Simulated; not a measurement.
Reaction (redistribution): `OB[SiH]1C[SiH2]1` + `F[SiH2]C(F)[SiH3]` → `OBC(F)[SiH3]` + `F[SiH2][SiH]1C[SiH2]1`

Computed with an electronic-structure code on PBE0-D4/def2-TZVP structures; ΔE is electronic, products minus reactants. CBS: MP2 limit from def2 TZ/QZ plus the TZ coupled-cluster correction, frozen cores. DFT in def2-TZVPP. B3LYP here is the variant with VWN-RPA as its local correlation; programs differ in this. One conformer a species, not always the lowest.

`OB[SiH]1C[SiH2]1`:

```xyz
12

O     0.990   -0.405    2.125
B     1.063   -1.231    1.054
Si    0.416   -0.527   -0.700
C    -0.013    1.331   -0.811
Si   -1.650    0.408   -0.723
H     1.261   -0.818    2.950
H     1.457   -2.360    1.193
H     0.901   -1.146   -1.959
H     0.278    1.925    0.051
H     0.219    1.832   -1.748
H    -2.479    0.429   -1.951
H    -2.443    0.562    0.519
```

`F[SiH2]C(F)[SiH3]`:

```xyz
11

F     1.005    2.142    0.393
Si    1.432    0.720   -0.208
C     0.213   -0.564    0.440
F     0.674   -1.809   -0.036
Si   -1.596   -0.328   -0.076
H     2.807    0.408    0.247
H     1.368    0.797   -1.686
H     0.265   -0.589    1.537
H    -1.687   -0.281   -1.557
H    -2.414   -1.453    0.443
H    -2.068    0.957    0.501
```

`OBC(F)[SiH3]`:

```xyz
11

O     1.753    0.871   -0.568
B     0.943    0.798    0.515
C     0.073   -0.490    0.677
F    -0.584   -0.524    1.916
Si   -1.246   -0.636   -0.691
H     2.242    1.695   -0.626
H     0.870    1.700    1.303
H     0.700   -1.390    0.604
H    -0.562   -0.829   -1.995
H    -2.123   -1.797   -0.396
H    -2.067    0.601   -0.740
```

`F[SiH2][SiH]1C[SiH2]1`:

```xyz
12

F    -0.136   -3.101   -1.036
Si   -0.939   -1.922   -0.295
Si   -0.163    0.185   -0.853
C     1.389    0.788    0.083
Si   -0.090    1.684    0.836
H    -2.374   -2.080   -0.643
H    -0.754   -2.103    1.169
H    -0.288    0.653   -2.256
H     2.080    1.395   -0.498
H     1.916    0.060    0.693
H    -0.467    1.300    2.216
H    -0.174    3.141    0.584
```

(1) Is it downhill or uphill in electronic energy at CCSD(T)/CBS, and by how much? (An estimate is asked.)

(2) What do these levels give: PBE-D4, B3LYP-D4, ωB97X-V, ωB97M-V, PBE, B3LYP, MP2/def2-TZVPP, SCS-MP2/def2-TZVPP, CCSD/def2-TZVPP, CCSD(T)/def2-TZVPP, HF/def2-QZVPP, MP2/CBS(def2)? (An estimate is asked.)

Largest T1 diagnostic among the species: 0.015.

Answers

(1) The calculation gave: Downhill: ΔE = -33.8 kJ/mol.

(2) The program gave: PBE-D4 -36.6, B3LYP-D4 -34.5, ωB97X-V -35.7, ωB97M-V -34.0, PBE -37.0, B3LYP -35.1, MP2/def2-TZVPP -33.2, SCS-MP2/def2-TZVPP -32.2, CCSD/def2-TZVPP -34.5, CCSD(T)/def2-TZVPP -33.5, HF/def2-QZVPP -38.1, MP2/CBS(def2) -33.4 kJ/mol.

In def2-TZVPP, CCSD(T) changes the Hartree–Fock value by +4.8 kJ/mol (the triples alone add +1.0 kJ/mol) and MP2 changes it by +5.2 kJ/mol.

Wall-clock times of runs on species here (11 to 12 atoms): PBE-D4/def2-TZVPP single point (4 runs), 1.7 to 2.8 s each; PBE0-D4/def2-TZVPP single point (4 runs), 1.9 to 3.7 s each; wB97X-V/def2-TZVPP single point (4 runs), 4.5 to 8.5 s each; wB97M-V/def2-TZVPP single point (4 runs), 7 to 14 s each; PBE0-D4/def2-TZVP relaxation (4 runs), 22 to 34 s each; CCSD(T)/def2-TZVPP single point (4 runs), 46 s to 3.3 min each. They ran on 4 threads of various AMD EPYC, Arm Neoverse and Intel Xeon processors. The hosts were shared, and the program was a development build.
